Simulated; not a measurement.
The numbers below are computed, except where a source is named.
Exchange energies: the exact (Fock) value of the Kohn-Sham orbitals and density-functional approximations, in hartree. Species: N3+ [He] 2s2; Tl+ [Hg]; Ce4+ [Xe]; K [Ar] 4s1; Cd [Kr] 4d10 5s2. Level of theory: non-relativistic Kohn-Sham, PBE, spin-polarised, spherical densities, point nucleus (a radial shooting solver on a logarithmic mesh with Libxc functionals). Every spin shell is full or empty, so the densities are truly spherical. Functionals are evaluated on that one density, not self-consistently.

exact: N3+ -5.12570; Tl+ -351.880; Ce4+ -198.574; K -32.6482; Cd -148.776
LDA: N3+ -4.4721; Tl+ -338.62; Ce4+ -189.44; K -30.202; Cd -141.50
revPBE: N3+ -5.1396; Tl+ -351.01; Ce4+ -197.99; K -32.591; Cd -148.41
RPBE: N3+ -5.1568; Tl+ -351.13; Ce4+ -198.08; K -32.634; Cd -148.49
PW91: N3+ -5.0944; Tl+ -352.07; Ce4+ -198.56; K -32.614; Cd -148.83
WC: N3+ -4.9724; Tl+ -349.74; Ce4+ -196.97; K -32.165; Cd -147.53
APBE: N3+ -5.1579; Tl+ -352.77; Ce4+ -199.13; K -32.830; Cd -149.31
TPSS: N3+ -5.1522; Tl+ -350.40; Ce4+ -197.90; K -32.701; Cd -148.43
revTPSS: N3+ -5.1414; Tl+ -348.74; Ce4+ -196.72; K -32.471; Cd -147.47
TASK: N3+ -4.9790; Tl+ -345.54; Ce4+ -194.26; K -31.673; Cd -145.43

Run times: 5 timed runs behind this took 0.08 to 0.31 s of wall time each (median 0.23 s), on one thread (processor not recorded).
